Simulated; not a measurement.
C$_{2}$H$_{5}$O, doublet, at a GFN2-xTB geometry.

The input:
Input:
```yaml
crystal:
  periodic: [false, false, false]
  atoms:
    - {symbol: C, position_ang: [1.17191809, -0.13861492, 0.23335589]}
    - {symbol: C, position_ang: [-0.34359491, -0.31108949, 0.15398349]}
    - {symbol: O, position_ang: [-1.03045264, 0.58901072, -0.50055513]}
    - {symbol: H, position_ang: [1.62084732, -0.94877495, 0.80144225]}
    - {symbol: H, position_ang: [1.59524001, -0.12379096, -0.76860675]}
    - {symbol: H, position_ang: [1.41159131, 0.81016619, 0.70845745]}
    - {symbol: H, position_ang: [-0.76636098, -0.42127018, 1.18828914]}
    - {symbol: H, position_ang: [-0.58763560, -1.33018941, -0.24917730]}
basis:
  gaussian:
    orbitals: def2-TZVP
magnetization: {spin_polarized: true, initial_magnetization: 1}
correlation: {method: ccsd_t, diis_vectors: 4}
```

Q: Give the number of basis functions at the level CCSD(T)/def2-TZVP run with an electronic-structure code.

A: 123

Q: What is the computed T1 diagnostic (CCSD(T)/def2-TZVP)?

A: 0.020

Q: Predict the coupled-cluster correlation energy (without the perturbative part) from CCSD(T)/def2-TZVP.

A: -0.5688 Eh

Q: What SCF-reference <S^2> does CCSD(T)/def2-TZVP give?

A: 0.762

Q: What is the computed total energy (CCSD(T)/def2-TZVP)?

A: -154.106125 Ha
